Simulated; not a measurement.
Computed with an electronic-structure code on PBE0-D4/def2-TZVP structures; ΔE is electronic, products minus reactants. CCSD(T)/CBS adds triple-zeta CCSD(T) − MP2 to the extrapolated MP2 energy (def2 sets, frozen cores). This one scheme is used for every species. DFT in def2-TZVPP. B3LYP here is the variant with VWN-RPA as its local correlation; programs differ in this. HSE06 is defined as in plane-wave codes. Elements past krypton have def2 core potentials. For Hf outer-core shells are correlated without core-valence functions, which leaves a few kJ/mol of doubt a bond. One conformer a species, not always the lowest.

Reaction (ligand exchange at the Hf–N bond): `C[N](C)[Hf]([NH2])([OH])[Cl]` + diethylamine → `CC[N](CC)[Hf]([OH])([Cl])[N](C)C` + NH₃

| level | ΔE (kJ/mol) | difference from CCSD(T)/CBS |
| --- | --- | --- |
| LDA (SPW92) | -13.3 | -2.7 |
| PBE-D4 | -6.2 | 4.4 |
| revPBE-D4 | -7.2 | 3.4 |
| BLYP-D4 | -4.6 | 6.0 |
| r2SCAN-D4 | -5.3 | 5.3 |
| B97M-V | -7.5 | 3.1 |
| PBE0-D4 | -4.1 | 6.5 |
| B3LYP-D4 | -2.6 | 8.0 |
| r2SCANh-D4 | -4.4 | 6.2 |
| r2SCAN0-D4 | -3.1 | 7.5 |
| HSE06-D4 | -3.6 | 7.0 |
| BHLYP-D4 | -0.9 | 9.7 |
| CAM-B3LYP-D4 | 1.7 | 12.3 |
| ωB97X-V | -1.8 | 8.8 |
| ωB97M-V | -4.5 | 6.1 |
| B2PLYP | 4.8 | 15.4 |
| PBE-QIDH | -4.1 | 6.5 |
| r2SCAN | 0.6 | 11.2 |
| PBE0 | 10.4 | 21.0 |
| B3LYP | 20.9 | 31.5 |
| r2SCANh | 1.9 | 12.5 |
| r2SCAN0 | 3.8 | 14.4 |
| HSE06 | 10.4 | 21.0 |
| CAM-B3LYP | 17.2 | 27.8 |
| LC-ωPBE | 12.9 | 23.5 |
| HF/def2-SVP | 32.8 | 43.4 |
| MP2/def2-SVP | -17.2 | -6.6 |
| CCSD/def2-SVP | -6.8 | 3.8 |
| CCSD(T)/def2-SVP | -13.6 | -3.0 |
| HF/def2-TZVPP | 35.3 | 45.9 |
| MP2/def2-TZVPP | -21.5 | -10.9 |
| SCS-MP2/def2-TZVPP | -11.2 | -0.6 |
| CCSD/def2-TZVPP | -6.8 | 3.8 |
| CCSD(T)/def2-TZVPP | -15.5 | -4.9 |
| HF/def2-QZVPP | 35.8 | 46.4 |
| MP2/def2-QZVPP | -18.5 | -7.9 |
| SCS-MP2/def2-QZVPP | -8.0 | 2.6 |
| HF/CBS(def2) | 35.9 | 46.5 |
| MP2/CBS(def2) | -16.6 | -6.0 |
| CCSD/CBS(def2) | -1.8 | 8.8 |
| CCSD(T)/CBS | -10.6 | 0 |

Largest T1 diagnostic among the species: 0.014.

Leaving LDA and LC-ωPBE aside and taking each functional with its dispersion term where it has one, the values spread over 12.3 kJ/mol, from B97M-V to B2PLYP. LDA lies −22.5 kJ/mol from PBE without D4. In def2-TZVPP, CCSD(T) changes the Hartree–Fock value by −50.8 kJ/mol (the triples alone add −8.8 kJ/mol) and MP2 changes it by −56.8 kJ/mol. From BLYP to BHLYP (50 % exact exchange), in def2-TZVPP and without D4, ΔE moves by −3.1 kJ/mol.

CCSD(T)/CBS has its own doubt, a few kJ/mol and more with outer-core shells, so smaller differences from it don't rank the levels.

Wall-clock times of runs on species here (4 to 28 atoms): revPBE-D4/def2-TZVPP single point (4 runs), 0.56 to 3.5 s each on 2 to 11 threads, plus one NVIDIA H100 GPU for 2 of the runs; PBE-D4/def2-TZVPP single point (4 runs), 1.1 to 4.9 s each on 2 to 11 threads, plus one NVIDIA H100 GPU for 2 of the runs; CCSD(T)/def2-SVP single point (4 runs), 0.51 to 11 s each on 2 to 11 threads, plus one NVIDIA H100 GPU for 2 of the runs; PBE0-D4/def2-TZVP vibrational analysis (3 runs), 7.5 s to 4 min each on 2 to 4 threads, plus one NVIDIA H100 GPU for one of the runs. They ran on AMD EPYC 7R13 or Arm Neoverse V2. The hosts and some GPUs were shared with other jobs. The program was a development build.
